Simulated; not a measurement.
Reaction (ligand exchange at the Al–C bond): `[CH3][AlH2]` + `NCN` → `NC[NH][AlH2]` + CH₄

Gas-phase electronic energies from the program, PBE0-D4/def2-TZVP geometries. CCSD(T)/CBS adds triple-zeta CCSD(T) − MP2 to the extrapolated MP2 energy (def2 sets, frozen cores). This one scheme is used for every species. Functionals use def2-TZVPP. One conformer a species, not always the lowest.

```json
{"level": "LDA (SPW92)", "ΔE (kJ/mol)": "-107.4"}
{"level": "BLYP-D4", "ΔE (kJ/mol)": "-112.8"}
{"level": "B97M-V", "ΔE (kJ/mol)": "-110.2"}
{"level": "r2SCANh-D4", "ΔE (kJ/mol)": "-108.9"}
{"level": "ωB97X-V", "ΔE (kJ/mol)": "-105.8"}
{"level": "LC-ωPBE", "ΔE (kJ/mol)": "-101.7"}
{"level": "SCS-MP2/def2-TZVPP", "ΔE (kJ/mol)": "-112.9"}
{"level": "HF/CBS(def2)", "ΔE (kJ/mol)": "-107.2"}
```

(1) What does CCSD(T)/CBS give? (An estimate is asked.)

Largest T1 diagnostic among the species: 0.011.

Results:

(1) Computed: -108.6 kJ/mol. The listed levels differ from it by 1.2, -4.2, -1.6, -0.3, 2.8, 6.9, -4.3, 1.4 kJ/mol.

The D4 term adds −3.8 kJ/mol with B3LYP and −2.2 kJ/mol with PBE0; it sums over pairs of atoms, weighted by their polarisabilities, and B3LYP, whose exchange is more repulsive, gets the larger term. Leaving LDA and LC-ωPBE aside and taking each functional with its dispersion term where it has one, the values, not all of them listed here, spread over 9.5 kJ/mol, from BLYP-D4 to HSE06-D4. LDA lies −5.3 kJ/mol from PBE without D4.

B3LYP here is the variant with VWN-RPA as its local correlation; programs differ in this.

CCSD(T)/CBS has its own doubt, a few kJ/mol and more with outer-core shells, so smaller differences from it don't rank the levels.

Wall times of runs on species here (5 to 11 atoms): BLYP-D4/def2-TZVPP single point (4 runs), 0.25 to 3.3 s each; HSE06-D4/def2-TZVPP single point, 1.6 s; LC-wPBE/def2-TZVPP single point (2 runs), 1.9 to 3.6 s each; wB97X-V/def2-TZVPP single point (4 runs), 0.75 to 11 s each; PBE0-D4/def2-TZVP relaxation (4 runs), 0.85 to 29 s each; PBE0-D4/def2-TZVP vibrational analysis (4 runs), 1.7 s to 3.2 min each. They ran on 2 threads of Arm Neoverse V1 (where recorded). Some hosts were shared with other jobs. The program was a development build.
